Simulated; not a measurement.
Species: Sn+. Configuration: [Kr] 4d10 5s2 5p1.

Calculated with a radial shooting solver on a logarithmic mesh with Libxc functionals: scalar-relativistic Kohn-Sham, BLYP, spin-polarised, spherical densities, finite nucleus; open shells are filled with parallel spins first (spin-orbit coupling, left out, can overturn this in heavy ions); Fermi nuclear charge, rms radius 4.6519 fm.

Energy parts (hartree):
part                        energy
total                  -6177.42513
kinetic                 6449.65075
electron-nucleus      -14923.05992
Hartree                 2461.17406
exchange-correlation    -165.19002

Orbitals (lengths in bohr, moments of r in powers of bohr; <r^-3> diverges for s and p1/2; r(max) is where P^2 peaks; r(90%) holds 90 % of the orbital's charge):
\begin{tabular}{lrrrrrr}
orbital & occ. & eigenvalue (hartree) & r(90%) & <r^4> & <r^-3> & r(max) \\ \hline
1s up & 1 & -1066.645 & 0.0522 & 3.405e-06 & - & 0.01878 \\
1s down & 1 & -1066.644 & 0.0522 & 3.405e-06 & - & 0.01878 \\
2s up & 1 & -161.2725 & 0.194 & 0.0005924 & - & 0.1061 \\
2s down & 1 & -161.2722 & 0.194 & 0.0005924 & - & 0.1061 \\
2p up & 3 & -144.8235 & 0.178 & 0.0004260 & 4698 & 0.08493 \\
2p down & 3 & -144.8230 & 0.178 & 0.0004260 & 4698 & 0.08493 \\
3s up & 1 & -31.34327 & 0.499 & 0.02648 & - & 0.3076 \\
3s down & 1 & -31.34264 & 0.499 & 0.02648 & - & 0.3076 \\
3p up & 3 & -25.96824 & 0.507 & 0.02802 & 869.6 & 0.3009 \\
3p down & 3 & -25.96753 & 0.507 & 0.02802 & 869.6 & 0.3009 \\
3d up & 5 & -17.68770 & 0.496 & 0.02551 & 119.6 & 0.2510 \\
3d down & 5 & -17.68705 & 0.496 & 0.02551 & 119.6 & 0.2510 \\
4s up & 1 & -5.20492 & 1.18 & 0.8568 & - & 0.7452 \\
4s down & 1 & -5.20344 & 1.18 & 0.8561 & - & 0.7452 \\
4p up & 3 & -3.57986 & 1.30 & 1.252 & 157.1 & 0.7878 \\
4p down & 3 & -3.57827 & 1.30 & 1.249 & 157.1 & 0.7879 \\
4d up & 5 & -1.23460 & 1.71 & 3.841 & 14.58 & 0.8862 \\
4d down & 5 & -1.23099 & 1.71 & 3.761 & 14.64 & 0.8860 \\
5s up & 1 & -0.66263 & 3.39 & 56.59 & - & 1.986 \\
5s down & 1 & -0.64098 & 3.39 & 56.95 & - & 1.974 \\
5p up & 1 & -0.38545 & 4.32 & 148.0 & 11.84 & 2.427 \\
5p down & 0 & -0.36334 & 4.40 & 159.2 & 11.72 & 2.422 \\
\end{tabular}

The highest occupied level is 5p up at -10.488 eV. Summed over all electrons, <r^2> = 45.24 bohr^2, which gives a Langevin (diamagnetic) susceptibility term of -35.8 x 10^-6 cm^3/mol. Spin moment in Bohr magnetons: 1. The density falls to 0.001 e/bohr^3 at r = 4.22 bohr. The spin density at the nucleus is -0.6935 e/bohr^3 (1s -0.0780, 2s 0.0281, 3s 0.0147, 4s 0.0510, 5s -0.7092). For comparison, the ionisation energy in NIST's Atomic Spectra Database is 14.633 eV (measured). In exact Kohn-Sham theory the highest level is minus the ionisation energy, but local and semilocal functionals leave it too shallow, through self-interaction and a potential that decays too fast; potentials with the right tail come closer. The electron density at the nucleus is 1.967e+05 e/bohr^3 (large components only).

Time and hardware: the run behind this took 0.28 s of wall time on one thread (processor not recorded).
